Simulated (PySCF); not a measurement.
A GIAO shielding run with PySCF 2.14 (density fitting, non-relativistic, gas phase) on SMILES O[Si@@H](SC)CCC=O, C₄H₁₀O₂SSi:

```
$ OMP_NUM_THREADS=1 python probes_run.py task.json out

{"job": {"kind": "nmr", "xc": "PBE0", "basis": "pcSseg-1"}, "charge": 0, "multiplicity": 1}
C      3.440485     0.419718     0.565817
S      1.981240     0.637620     1.623383
Si     0.465954    -0.020332     0.252257
O      0.865454     0.709561    -1.138172
C     -1.170656     0.531158     1.047550
C     -2.302696    -0.456597     0.809695
C     -2.439672    -0.828862    -0.625176
O     -1.620934    -0.595608    -1.474460
H      4.293628     0.803365     1.114490
H      3.575114    -0.635315     0.350448
H      3.295863     0.978977    -0.351237
H      0.573899    -1.475829     0.141626
H      0.279040     0.600679    -1.886400
H     -1.040486     0.670939     2.119115
H     -1.456787     1.499313     0.634707
H     -3.262643    -0.075252     1.169157
H     -2.113115    -1.390075     1.349806
H     -3.372449    -1.367142    -0.878258
```

Hardware: 1 thread of an Arm Neoverse V1, shared host. The job also computes population analyses, field gradients.

Problem. How large is the calculation?

Solution. 80 electrons, 200 basis functions and 1084 auxiliary functions.

Problem. How long does it take, and how much memory does it need?

Solution. 39 s of wall time, with 14 SCF cycles and 5 response iterations; peak memory 0.89 GiB. Times on a shared host scatter by some tens of per cent.
